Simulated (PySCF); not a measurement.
Field gradients from PBE0/pcSseg-1 densities (PySCF, non-relativistic) at GFN2-xTB geometries, isolated species, one conformer each; χzz is the principal value of largest magnitude, with Q(14N) = 0.02044 b, Q(17O) = −0.0256 b, Q(35Cl) = −0.0817 b. GFN2-xTB bond lengths can be off by several hundredths of an ångström, more for odd bonds, and the gradients follow them. With so small a basis the couplings can be 20 % off.

Question: These 14N couplings (χzz in MHz, η) are listed in rising order: (-5.518, 0.02); (-5.055, 0.37); (-4.717, 0.43); (-4.348, 0.35); (-3.691, 0.40); (-3.304, 0.51). Assign them to: the amide nitrogen of `CC(=O)N[Si@@H]([SiH3])[SiH2][SiH3]`; the silicon-bound nitrogen of `N[SiH]1CCC1`; N5 (silicon-bound nitrogen) in `[CH3:1][CH2:2][CH2:3][CH2:4][NH:5][Si@@:6]([CH3:7])([NH2:8])[OH:9]`; the silicon-bound nitrogen of `C=CCN[SiH3]`; the cyano nitrogen of `CC[Si@H](C#N)[SiH2]C(Cl)Cl`; the nitrogen bridging silicon atoms of `O=CC([SiH3])([SiH3])[SiH2]N[SiH3]`.

Answer: -5.518 MHz, η 0.02: the cyano nitrogen of `CC[Si@H](C#N)[SiH2]C(Cl)Cl`; -5.055 MHz, η 0.37: the silicon-bound nitrogen of `C=CCN[SiH3]`; -4.717 MHz, η 0.43: N5 (silicon-bound nitrogen) in `[CH3:1][CH2:2][CH2:3][CH2:4][NH:5][Si@@:6]([CH3:7])([NH2:8])[OH:9]`; -4.348 MHz, η 0.35: the silicon-bound nitrogen of `N[SiH]1CCC1`; -3.691 MHz, η 0.40: the nitrogen bridging silicon atoms of `O=CC([SiH3])([SiH3])[SiH2]N[SiH3]`; -3.304 MHz, η 0.51: the amide nitrogen of `CC(=O)N[Si@@H]([SiH3])[SiH2][SiH3]`.

Question: These 17O couplings (χzz in MHz, η) are listed in rising order: (-11.27, 0.75); (-9.029, 0.47); (8.530, 0.19); (9.483, 0.35). Assign them to: the cyclic ether oxygen of `C#C[C@@]1(CF)C=C(Cl)OCC1`; the silanol oxygen of `CCCCN[Si@@](C)(N)O`; O1 (carbonyl oxygen) in `[O:1]=[C:2]([Cl:3])[c:4]1[cH:5][cH:6][c:7]([C:8](=[O:9])[Cl:10])[o:11]1`; the amide oxygen of `CC(=O)N[Si@@H]([SiH3])[SiH2][SiH3]`.

Answer: -11.27 MHz, η 0.75: the cyclic ether oxygen of `C#C[C@@]1(CF)C=C(Cl)OCC1`; -9.029 MHz, η 0.47: the silanol oxygen of `CCCCN[Si@@](C)(N)O`; 8.530 MHz, η 0.19: the amide oxygen of `CC(=O)N[Si@@H]([SiH3])[SiH2][SiH3]`; 9.483 MHz, η 0.35: O1 (carbonyl oxygen) in `[O:1]=[C:2]([Cl:3])[c:4]1[cH:5][cH:6][c:7]([C:8](=[O:9])[Cl:10])[o:11]1`.

Question: These 35Cl couplings (χzz in MHz, η) are listed in rising order: (-76.38, 0.08); (-65.90, 0.31); (-41.06, 0.04). Assign them to: the vinyl chlorine of `C#C[C@@]1(CF)C=C(Cl)OCC1`; the chlorine bonded to C of `O=C(Cl)c1ccc(C(=O)Cl)o1`; the silicon-bound chlorine of `C=CC[Si](P)(P)Cl`.

Answer: -76.38 MHz, η 0.08: the vinyl chlorine of `C#C[C@@]1(CF)C=C(Cl)OCC1`; -65.90 MHz, η 0.31: the chlorine bonded to C of `O=C(Cl)c1ccc(C(=O)Cl)o1`; -41.06 MHz, η 0.04: the silicon-bound chlorine of `C=CC[Si](P)(P)Cl`.

All sites together:

```tsv
nucleus	site	Vzz (au)	η	χzz (MHz)
14N	the amide nitrogen of CC(=O)N[Si@@H]([SiH3])[SiH2][SiH3]	-0.688	0.51	-3.304
14N	the silicon-bound nitrogen of N[SiH]1CCC1	-0.905	0.35	-4.348
14N	N5 (silicon-bound nitrogen) in [CH3:1][CH2:2][CH2:3][CH2:4][NH:5][Si@@:6]([CH3:7])([NH2:8])[OH:9]	-0.982	0.43	-4.717
14N	the silicon-bound nitrogen of C=CCN[SiH3]	-1.052	0.37	-5.055
14N	the cyano nitrogen of CC[Si@H](C#N)[SiH2]C(Cl)Cl	-1.149	0.02	-5.518
14N	the nitrogen bridging silicon atoms of O=CC([SiH3])([SiH3])[SiH2]N[SiH3]	-0.769	0.40	-3.691
17O	the cyclic ether oxygen of C#C[C@@]1(CF)C=C(Cl)OCC1	1.873	0.75	-11.27
17O	the silanol oxygen of CCCCN[Si@@](C)(N)O	1.501	0.47	-9.029
17O	O1 (carbonyl oxygen) in [O:1]=[C:2]([Cl:3])[c:4]1[cH:5][cH:6][c:7]([C:8](=[O:9])[Cl:10])[o:11]1	-1.577	0.35	9.483
17O	the amide oxygen of CC(=O)N[Si@@H]([SiH3])[SiH2][SiH3]	-1.418	0.19	8.530
35Cl	the vinyl chlorine of C#C[C@@]1(CF)C=C(Cl)OCC1	3.979	0.08	-76.38
35Cl	the chlorine bonded to C of O=C(Cl)c1ccc(C(=O)Cl)o1	3.433	0.31	-65.90
35Cl	the silicon-bound chlorine of C=CC[Si](P)(P)Cl	2.139	0.04	-41.06
```

Time and hardware: 9 timed runs behind this (PBE0/pcSseg-1 NMR shielding; inputs of 13 to 25 atoms) took 12 s to 3.1 min of wall time each (median 51 s), on one thread of various AMD EPYC, Arm Neoverse and Intel Xeon processors (where recorded). Some hosts were shared with other jobs.
